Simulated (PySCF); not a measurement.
C3H8ClOSi2 (doublet state).
Cartesian coordinates in Å at the GFN2-xTB level; atoms count from 1:
```
atom  x, y, z in Å
C1    -1.696   -0.442    0.062
C2    -0.596    0.165   -0.809
C3     0.679   -0.692   -0.743
Si4    1.708   -0.104    0.751
Cl5    3.681   -0.067    0.394
O6     1.153    1.421    0.847
Si7   -0.131    1.901   -0.092
H8    -1.369   -0.516    1.098
H9    -2.598    0.166    0.027
H10   -1.948   -1.444   -0.284
H11   -0.963    0.199   -1.838
H12    0.418   -1.750   -0.706
H13    1.261   -0.549   -1.657
H14    1.438   -0.749    2.026
H15   -1.042    2.470    0.902
```

The hyperfine couplings belong to this conformer and change with its torsions.

As a line formula: `C[C@@H]1C[Si@@H](Cl)O[SiH]1` [radical].

Theory: UKS B3LYP, pcH-1 on C Cl H O Si, non-relativistic, mean-field spin-orbit, GIAO in PySCF. One conformer (not necessarily the lowest) at the GFN2-xTB geometry, without solvent, vibrations or thermal averaging. The geometry wasn't refined by DFT: couplings that depend on bond lengths, twists or pyramidal angles can differ widely from those at the functional's own minimum, by a factor of two or more for some ions and for spin on atoms past the first row. No stability test was run, so a lower SCF solution isn't excluded.

(1) What is the g tensor, term by term?

(2) What effective moment and Curie constant follow for a powder?

(3) What are the electron Larmor frequencies g μB B/h along the three axes at 350 mT?

(4) At 9.453 GHz, how far is the centre of the isotropic spectrum from where a free electron (g = 2.002319) resonates?

(5) In a frozen sample, at which fields do the three g values resonate at 9.5, 34, 94 and 263 GHz (hyperfine left aside), and which band first spreads them over more than twice a line width of 0.5 mT?

## Answers

(1) 
```json
{"Δg (ppm)": "relativistic mass correction", "1": "-156", "2": "-156", "3": "-156"}
{"Δg (ppm)": "gauge correction", "1": "54", "2": "17", "3": "87"}
{"Δg (ppm)": "orbital Zeeman/spin–orbit", "1": "-802", "2": "8", "3": "1242"}
{"Δg (ppm)": "total", "1": "-904", "2": "-131", "3": "1172"}
```

So g = 2.00142, 2.00219, 2.00349 and g_iso = 2.00236; the tensor is rhombic: the two nearest values differ by 37 % of g3 − g1. Axes: g3 points within 14° of the O6–Si7 bond.

(2) With the mean of g² = 4.0095 and S(S+1) = 0.75: μ_eff = √(⟨g²⟩S(S+1)) = 1.734 μB and χT = 0.12505·⟨g²⟩·S(S+1) = 0.376 cm³ K/mol (cgs; spin-Hamiltonian part alone).

(3) 9.8043, 9.8081, 9.8145 GHz for g1, g2 and g3, a range of 10.2 MHz.

(4) B = hν/(g μB) with μB/h = 13.99624 MHz/mT gives 337.31 mT for the free electron and 337.30 mT at g_iso, the same within 0.01 mT.

(5) 
```json
{"band": "X", "GHz": "9.5", "B(g3) mT": "338.79", "B(g2) mT": "339.01", "B(g1) mT": "339.14", "spread mT": "0.35"}
{"band": "Q", "GHz": "34.0", "B(g3) mT": "1212.49", "B(g2) mT": "1213.28", "B(g1) mT": "1213.75", "spread mT": "1.26"}
{"band": "W", "GHz": "94.0", "B(g3) mT": "3352.19", "B(g2) mT": "3354.37", "B(g1) mT": "3355.67", "spread mT": "3.48"}
{"band": "J", "GHz": "263.0", "B(g3) mT": "9379.00", "B(g2) mT": "9385.11", "B(g1) mT": "9388.73", "spread mT": "9.73"}
```

The spread grows in proportion to the frequency. Q band is the first where it exceeds 1.0 mT.

The largest Mulliken spin populations are on Si7 (+0.82) and H15 (+0.06). No atom but Si7 exceeds +0.15. The angles at Si7 add up to 316.7°, so it is pyramidal.

The HOMO–LUMO gaps are 5.74 eV among the α and 5.42 eV among the β orbitals.

Cost: the PySCF run behind this (15 atoms in its input) took 1.9 min of wall time on one thread of Arm Neoverse V1, with a peak memory of 0.97 GiB. The host was shared with other jobs, which can slow a run.
